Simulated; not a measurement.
Consider the substitution at a C–S bond: `PSC=[Se]` + H₂S → `SC=[Se]` + `PS`.

Program: an electronic-structure code. Geometries: PBE0-D4/def2-TZVP. ΔE: electronic, gas phase. CCSD(T)/CBS is the MP2 limit (def2-TZVPP, def2-QZVPP) plus CCSD(T) − MP2 in def2-TZVPP, frozen cores. This one scheme is used for every species. DFT in def2-TZVPP. For Se outer-core shells are correlated without core-valence functions, which leaves a few kJ/mol of doubt a bond. Scalar relativity is left out up to krypton. One conformer a species, not always the lowest.

```csv
species,PBE-QIDH energy (Eh)
`PSC=[Se]`,-3179.92766
H₂S,-399.17744
`SC=[Se]`,-2838.17350
`PS`,-740.93119
```

Problem. Work out ΔE.

Solution. ΔE = (-2838.17350) + (-740.93119) − (-3179.92766) − (-399.17744) = 0.00041 Eh = +0.01 eV. CCSD(T)/CBS gives +0.03 eV.

Largest T1 diagnostic among the species: 0.017.

Leaving LDA and LC-ωPBE aside and taking each functional with its dispersion term where it has one, the values, not all of them listed here, spread over 0.06 eV, from ωB97X-V to BLYP-D4. In def2-TZVPP, CCSD(T) changes the Hartree–Fock value by +0.09 eV (the triples alone add +0.02 eV) and MP2 changes it by +0.12 eV.

Wall times of runs on species here (3 to 7 atoms): BLYP-D4/def2-TZVPP single point (4 runs), 0.2 to 3.4 s each; PBE0-D4/def2-TZVP vibrational analysis (4 runs), 2.9 s to 3.2 min each. They ran on 2 threads of Arm Neoverse V1 (where recorded). Some hosts were shared, and the program was a development build.
